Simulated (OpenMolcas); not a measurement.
# V3+: moving the ligands

V3+ with 6 ligands (hydrogen cyanide (N-bound)) in octahedral coordination (Oh) at 2.02 Å. Ligand basis ANO-RCC-VDZP.

```
Program             : OpenMolcas 26.06
Method              : CASSCF
Basis               : ANO-RCC-VDZP [5s4p2d1f]
Scalar Hamiltonian  : DKH2, point nucleus
Active space        : 2 electrons in 5 orbitals (3d)
State averaging     : 2S+1 = 3 even, 10 roots; 2S+1 = 1 even, 15 roots
Spin-orbit coupling : state interaction with AMFI integrals over the reference wave functions
```

Runs around this geometry, states (labels of O, the rotations of Oh). Energies in cm-1 above the lowest state or level, χT in cm3 K/mol; under a threefold ground state the first gap can be a small split of the lowest multiplet, not the spin-orbit step; 10Dq and B are least-squares fits to the states below 45000 cm-1, weighted by degeneracy, with a free offset, and given where the rms deviation is under 5 % of |10Dq| (or 100 cm-1) and under 700 cm-1.

```
R (Å)  Ground state  First state of that spin   10Dq  B (rms of fit)  First gap with spin-orbit (degeneracies)  χT at 300 K  First state of another spin
 1.88           3T1                 3T2 27165  29070        908 (73)                                2.0 (2, 3)        0.927                    1T2 12215
 2.02           3T1                 3T2 17876  19542        958 (52)                                3.7 (2, 3)        0.907                    1T2 13313
  2.1           3T1                 3T2 14146  15646        977 (63)                                5.0 (2, 3)        0.899                    1T2 13714
```

Taking |10Dq| as R^-n, n = -ln(15646 / 29070) / ln(2.1 / 1.88) = 5.6 between the shortest and longest distance. The point-charge formula for a cubic d site gives n = 5.

An orbital triplet at a regular site is open to Jahn-Teller coupling, which can distort the site and quench the lowest spin-orbit gaps and is left out. Without dynamic correlation the repulsion within the d shell is too large (B by tens of per cent), so at a given field states of lower spin stand too high. Ligand-to-metal charge-transfer states are missing. With no ligand orbital active B as a rule stays too high, so bands that hang on it stand too high and its fall with covalency is understated. No π* orbital is active, which lowers the field, and the bond length is a model value, so 10Dq can be off either way by tens of per cent, and charge-transfer states below the high d-d states are missing. The least metal-like active orbital is 84 % on the metal (Löwdin) and no ligand orbital is active, so the numbers are rough (holds for R = 1.88). No measured value stands beside these numbers; the geometry is a model, was not optimised and need not be the one that this ion takes.

Cost: 3 timed runs behind this (inputs of 19 atoms) needed 55 to 66 s of wall time each, on one thread of various Arm Neoverse and Intel Xeon processors. Launch command: `OMP_NUM_THREADS=1 MOLCAS_MEM=2457 MOLCAS_PROJECT=a pymolcas a.inp > a.log`. The hosts were shared with other jobs.
